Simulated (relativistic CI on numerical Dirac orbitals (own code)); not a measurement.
# Radial parameters of No⁴³⁺

Method of calculation: Dirac-Coulomb-Breit CI, KLI orbitals optimised for each configuration, a model potential for QED, unscaled Slater integrals (own radial code, finite nucleus).

Slater integrals F^k, G^k are unscaled and averaged over j, outside the closed core [Ar] 3d10; ζ comes from projecting the Hamiltonian with its Breit term on Σ l·s of the shell.

- 4s2.4p6.4d10.4f13: ζ(4f) = 50443 cm⁻¹; <r>(4f) = 0.2789, <r^2>(4f) = 0.08898 (bohr units).
- 4s2.4p6.4d9.4f14: ζ(4d) = 252510 cm⁻¹; <r>(4d) = 0.2953, <r^2>(4d) = 0.09997 (bohr units).
- 4s2.4p6.4d10.4f12.5s: F^2(4f,4f) = 379460, F^4(4f,4f) = 247710, F^6(4f,4f) = 181260, ζ(4f) = 51168, G^3(4f,5s) = 54041 cm⁻¹; <r>(4f) = 0.2774, <r^2>(4f) = 0.08799, <r>(5s) = 0.4907, <r^2>(5s) = 0.2689 (bohr units).

Averages of the first 10 configurations, taken without configuration mixing, which lowers the lowest level and can move excited configurations by several eV; other configurations of the list can lie among them:

```json
{"Configuration": "4s2.4p6.4d10.4f13", "Parity": "odd", "States": "14", "Average energy above the lowest level (eV)": "9.5"}
{"Configuration": "4s2.4p6.4d9.4f14", "Parity": "even", "States": "10", "Average energy above the lowest level (eV)": "471.9"}
{"Configuration": "4s2.4p6.4d10.4f12.5s", "Parity": "even", "States": "182", "Average energy above the lowest level (eV)": "327.8"}
{"Configuration": "4s2.4p6.4d10.4f11.5s2", "Parity": "odd", "States": "364", "Average energy above the lowest level (eV)": "661.4"}
{"Configuration": "4s2.4p6.4d10.4f12.5p", "Parity": "odd", "States": "546", "Average energy above the lowest level (eV)": "522.7"}
{"Configuration": "4s2.4p5.4d10.4f14", "Parity": "odd", "States": "6", "Average energy above the lowest level (eV)": "985.1"}
{"Configuration": "4s2.4p6.4d10.4f11.5s.5p", "Parity": "even", "States": "4368", "Average energy above the lowest level (eV)": "852.3"}
{"Configuration": "4s2.4p6.4d10.4f12.5d", "Parity": "even", "States": "910", "Average energy above the lowest level (eV)": "731.1"}
{"Configuration": "4s2.4p6.4d9.4f13.5s", "Parity": "odd", "States": "280", "Average energy above the lowest level (eV)": "786.8"}
{"Configuration": "4s2.4p6.4d10.4f11.5p2", "Parity": "odd", "States": "5460", "Average energy above the lowest level (eV)": "1051.8"}
```

The calculation behind this took 2.9 s on one thread (processor not recorded).
